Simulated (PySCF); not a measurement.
C₄H₇Cl₂N.
Z-matrix (Å and degrees, GFN2-xTB geometry), rows numbered from 1:
```
C 
C   1  1.4902
N   2  1.2544  1  119.45
C   2  1.5267  1  115.91  3   179.60
C   4  1.5183  2  110.04  1  -106.36
Cl  5  1.7790  4  110.89  2    67.14
Cl  5  1.7866  4  110.73  2  -171.94
H   1  1.0883  2  109.66  3  -122.75
H   1  1.0889  2  109.82  3   118.59
H   1  1.0854  2  109.90  3    -1.97
H   3  1.0177  2  116.14  1  -179.71
H   4  1.0936  2  109.28  1   135.23
H   4  1.0900  2  111.02  1    15.14
H   5  1.0926  4  112.33  2   -52.41
```

Computed at PBE0/pcSseg-1 (PySCF, non-relativistic), with Q(14N) = 0.02044 b, Q(35Cl) = −0.0817 b: N3, 14N (I = 1): χzz = -4.762 MHz, η = 0.305; Cl6, 35Cl (I = 3/2): χzz = -78.26 MHz, η = 0.031.

**Question.** Find the zero-field quadrupole resonance frequencies of 14N at N3.

**Answer.** From ν± = (3/4)|χ|(1 ± η/3) and ν0 = |χ|η/2: ν+ 3.935 MHz, ν− 3.208 MHz, ν0 0.727 MHz (imine nitrogen).

**Question.** Where would the pure quadrupole (NQR) lines of 35Cl at Cl6 fall for the rigid, isolated species?

**Answer.** From ν = (|χ|/2)√(1 + η²/3): ν = 39.13 MHz (alkyl chlorine). For 37Cl the ratio of quadrupole moments, 0.7881, gives 30.84 MHz.

**Question.** Apply the simplest Townes–Dailey estimate (no s hybridisation, no π bonding), ionic character = 1 − χzz/χ0, where χ0 is the coupling for one missing p electron along the bond: −109.74 MHz for 35Cl.

**Answer.** Cl6 on C5: 1 − (-78.26)/(-109.74) = 0.29. In this model a purely covalent bond gives χ0 and a free halide ion gives zero; s hybridisation or π bonding, where present, is counted here as ionic character.

In a crystal, neighbours and librations shift these lines. GFN2-xTB bond lengths can be off by several hundredths of an ångström, more for odd bonds, and the gradients follow them. The small basis limits the accuracy of the gradients.

These values come from a run that also computed NMR shieldings. Time: 34 s wall; peak memory 0.75 GiB. Hardware: Arm Neoverse N1, one thread, shared host with 64 logical CPUs at a one-minute load of 51.

One conformer stands for the species.
